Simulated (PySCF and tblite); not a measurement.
Values are calculated unless marked as measured or tabulated.
C₅H₈F₄, numbered as in [CH3:1][CH2:2][C:3]([F:4])([F:5])[C:6]([CH3:7])([F:8])[F:9]. Level: PBE0-D3(BJ)/pcSseg-1 (IEF-PCM, acetonitrile)//GFN2-xTB, thermal terms from GFN2-xTB, symmetry numbers and mirror pairs counted. Conformers within 2.5 kcal/mol (GFN2-xTB free energy) were kept, 7 at most. GIAO shieldings: PBE0/pcSseg-1 (IEF-PCM, acetonitrile). Shifts are against TMS (¹H), TMS (¹³C), CFCl3 (¹⁹F) at the same level. Codes: tblite and PySCF.

Torsions listed: C1–C2–C3–F4, F4–C3–C6–F8. Of a mirror pair one member is shown.

```tsv
conformer	shape	point group	mirror pair	ΔE(DFT)	Δ(G−E) at 298.15 K	δ C2 (ppm)
1	58°, 67°	Cs	no	0.00	0.00	27.4
2	172°, 76°	C1	yes	0.89	0.08	30.9
```

Energies in kcal/mol; the thermal term leaves out symmetry numbers and mirror images.

(1) Work out the weights at 298.15 K and the ¹³C shift of C2 under fast exchange.

Results:

(1) RT = 0.592 kcal/mol. Each conformer gets RT ln(σ/g), with σ the rotational symmetry number and g = 2 for a mirror pair: 1: σ = 1, g = 1, G = 0.00 + 0.00 + 0.00 = 0.00, 0.00 above the lowest, exp(−ΔG/RT) = 1.000; 2: σ = 1, g = 2, G = 0.89 + 0.08 − 0.41 = 0.56, 0.56 above the lowest, exp(−ΔG/RT) = 0.385. The sum is 1.385, so the weights are 72.2, 27.8 %. The averaged shift is 28.4 ppm. At 298.15 K the leading conformer alone gives 27.4 ppm and bare DFT energies give 28.0 ppm.


Conformer gaps in pcSseg-1 on xTB geometries can be 2 kcal/mol off for S=O, P=O and other polar bonds.

The run behind this (17 atoms in its input) took 42 s on one thread of Arm Neoverse V2. The host was shared, so the time is rough.
